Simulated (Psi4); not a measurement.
HF2O (SMILES F[OH+]F), charge +1, singlet, geometry from GFN2-xTB. Base run: HF/6-31G in Psi4.

Input for Psi4:
```
memory 2 GB

molecule mol {
1 1
F    -0.021022    1.090998   -0.294972
O     0.159189    0.002840    0.494662
F    -0.050006   -1.095741   -0.273088
H    -0.634258    0.019968    1.155242
}

set {
  basis 6-31g
  reference rhf
  stability_analysis check
  scf_type pk
}

energy('scf')
print_variables()
```

The bond that is stretched is that between atoms 1 and 2. A test that says stable can miss a lower solution.

Variants of this job, named by their change:

| change | ΔE vs base (mEh) | <S^2> | outcome |
|---|---|---|---|
| base | 0.000 | 0.000 | converged |
| stability_analysis = follow; reference = uhf | 0.000 | 0.000 | converged |
| bond × 1.25 | 25.654 | 0.000 | converged |
| stability_analysis = follow; reference = uhf; bond × 1.25 | -39.169 | 0.904 | converged |
| bond × 1.5 | 86.051 | 0.000 | converged |
| stability_analysis = follow; reference = uhf; bond × 1.5 | -61.998 | 1.095 | converged |
| bond × 1.8 | 140.8 | 0.000 | converged |
| stability_analysis = follow; reference = uhf; bond × 1.8 | - | - | not converged |
| bond × 2.2 | 179.1 | 0.000 | converged |
| stability_analysis = follow; reference = uhf; bond × 2.2 | - | - | not converged |
| bond × 3.0 | - | - | not converged |
| stability_analysis = follow; reference = uhf; bond × 3.0 | - | - | not converged |

Psi4 reported an instability in these rows: stability_analysis = follow; reference = uhf; bond × 1.25; stability_analysis = follow; reference = uhf; bond × 1.5; stability_analysis = follow; reference = uhf; bond × 1.8; stability_analysis = follow; reference = uhf; bond × 2.2 (restricted rows aren't judged here).

Where a bond breaks into two radicals, a solution with restricted orbitals usually stops being the lowest and lies too high; an unrestricted one lies lower at the price of spin contamination, which <S^2> shows.
